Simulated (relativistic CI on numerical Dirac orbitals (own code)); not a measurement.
Method of calculation: Dirac-Coulomb-Breit CI, KLI orbitals optimised for each configuration, model QED (radiative potential, 1s self-energy scaled to tabulated hydrogen-like ionisation energies up to Z = 110 and extrapolated), unscaled Slater integrals (own radial code, finite nucleus).

CI space (outside the closed core [Ar] 3d10): 4s2.4p6.4d, 4s2.4p6.4f, 4s2.4p5.4d2, 4s2.4p5.4d.4f, 4s.4p6.4d2, 4s.4p6.4d.4f, 4s2.4p6.5s, 4s2.4p6.5p, 4s2.4p5.4d.5s, 4s2.4p6.5d, 4s2.4p6.5f, 4s2.4p6.5g, 4s2.4p5.4d.5p, 4s.4p6.4f.5s, 4p6.4d2.4f, 4s2.4p6.6s, 4s2.4p5.4d.5d, 4p6.4d3, 4p5.4d4, 4p5.4d3.4f, 4p6.4d.4f2, 4p6.4f3, 4p5.4d2.4f2, 4p5.4d.4f3, 4p6.4f2.5s, 4s.4p6.4f2, 4s.4p5.4f3, 4s.4p6.4f.5p, 4s.4p5.4f2.5p, 4p6.4f2.5p. Double excitations out of closed p, d and f shells are left out; levels of such configurations are missing from the list, as are those of other unlisted configurations, and high levels can miss mixing partners. These lack a partner that the ground configuration has and come out too high: 4s2.4p5.4d.5s, 4s2.4p5.4d.5p, 4s2.4p5.4d.5d, 4s2.4p6.5d, 4s2.4p6.5f.

At this charge energies of transitions that change n are usually good to better than 1 %, and those within a shell (Δn = 0) to a few per cent.

Outline of the computed level scheme of Mc LXXIX. Lowest level of each configuration: 4s2.4p6.4d 2D_3/2 at 0.000 eV; 4s2.4p5.4d2 4D°_3/2 at 313.292 eV; 4s2.4p6.4f 2F°_5/2 at 585.523 eV; 4s2.4p5.4d.4f 4G_5/2 at 851.061 eV.

Some strong electric-dipole decays among the lowest 45 levels: 4s2.4p6.4f 2F°_5/2 → 4s2.4p6.4d 2D_3/2 (9.9e+12 s⁻¹); 4s2.4p5.4d2 2D°_5/2 → 4s2.4p6.4d 2D_5/2 (8.7e+12 s⁻¹); 4s2.4p5.4d2 2P°_1/2 → 4s2.4p6.4d 2D_3/2 (7.3e+12 s⁻¹); 4s2.4p5.4d2 2D°_3/2 → 4s2.4p6.4d 2D_3/2 (6.5e+12 s⁻¹); 4s2.4p5.4d2 2P°_3/2 → 4s2.4p6.4d 2D_5/2 (6.5e+12 s⁻¹); 4s2.4p5.4d.4f 2H_9/2 → 4s2.4p5.4d2 2G°_7/2 (4.2e+12 s⁻¹); 4s2.4p5.4d2 2F°_7/2 → 4s2.4p6.4d 2D_5/2 (3.7e+12 s⁻¹); 4s2.4p5.4d.4f 4G_7/2 → 4s2.4p5.4d2 4F°_5/2 (3.4e+12 s⁻¹).

LS names give the leading component of a level, which can be under half, so a name can repeat, a term be missing and a line seem to break the LS rules.

Run time: the calculation behind this took 9.2 s on one thread of Intel Xeon 6975P-C (Granite Rapids). The host was shared, so the time is rough.
